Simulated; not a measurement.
Results of a calculation; reference values are marked as such.
Question: The mean radii <r> (bohr) of the occupied orbitals of an atom or ion are listed with their occupations. Level of theory: non-relativistic Kohn-Sham, LDA (Slater exchange, Perdew-Wang correlation), spin-unpolarised, spherical densities, point nucleus (a radial shooting solver on a logarithmic mesh with Libxc functionals).

| orbital | occ. | <r> |
|---|---|---|
| 1s | 2 | 0.01781 |
| 2s | 2 | 0.07477 |
| 2p | 6 | 0.06310 |
| 3s | 2 | 0.1875 |
| 3p | 6 | 0.1782 |
| 3d | 10 | 0.1550 |
| 4s | 2 | 0.4069 |
| 4p | 6 | 0.4083 |
| 4d | 10 | 0.4094 |
| 4f | 14 | 0.4093 |
| 5s | 2 | 0.8775 |
| 5p | 6 | 0.9290 |
| 5d | 10 | 1.084 |
| 6s | 1 | 1.899 |

Name the element and its charge.

Answer: Z = 85, astatine, charge +6: At6+ in [Xe] 4f14 5d10 6s1. The 1s radius gives Z: for a bare nucleus <r> = 1.5/Z, 0.01765 bohr for Z = 85, and screening makes it slightly larger (0.01781 here). The occupations add up to 79, and the charge is Z minus that.

Time and hardware: the calculation behind this needed 0.12 s on one thread (processor not recorded).
